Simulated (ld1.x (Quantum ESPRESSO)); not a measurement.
**Building the ultrasoft potential for platinum (Pt) (PBE, fully relativistic).**

```json
{"Element": "platinum", "Generator": "ld1.x (Quantum ESPRESSO) 7.5", "Type": "ultrasoft", "Functional": "PBE", "Relativity": "fully relativistic", "Frozen core": "[Xe]", "Valence charge": "24", "Reference configuration": "4f14 5d9 6s1 6p0", "Partial waves": "6s (bound): rcut 1.55, rcutus 2.10 bohr; 6s channel at 1 Ry: rcut 1.55, rcutus 2.10 bohr; 6p (bound, empty): rcut 2.60, rcutus 3.35 bohr; 6p channel at 0.45 Ry: rcut 2.60, rcutus 3.35 bohr; 5d (bound): rcut 1.05, rcutus 1.25 bohr; 5d channel at 3.6 Ry: rcut 1.05, rcutus 1.25 bohr; 4f (bound): rcut 0.65, rcutus 0.85 bohr; 4f channel at -4.15 Ry: rcut 0.65, rcutus 0.85 bohr", "Local potential": "all-electron potential smoothed inside 2.25 bohr (lloc = -1)", "Core correction": "Bessel-smoothed model core inside 0.60 bohr", "Augmentation charge": "built from norm-conserving waves at rcut, not smoothed further"}
```

Open shells are filled in proportion to 2j + 1 (rel_dist='average').

Q: Does this generation succeed?

A: No. ld1.x (Quantum ESPRESSO) 7.5 stopped with "compute_chi: chi too large beyond r_c": the function χ = (ε − T − V_loc)φ does not vanish beyond the cutoff radius.

Time and hardware: the run behind this lasted 0.37 s of wall time on one thread (processor not recorded).
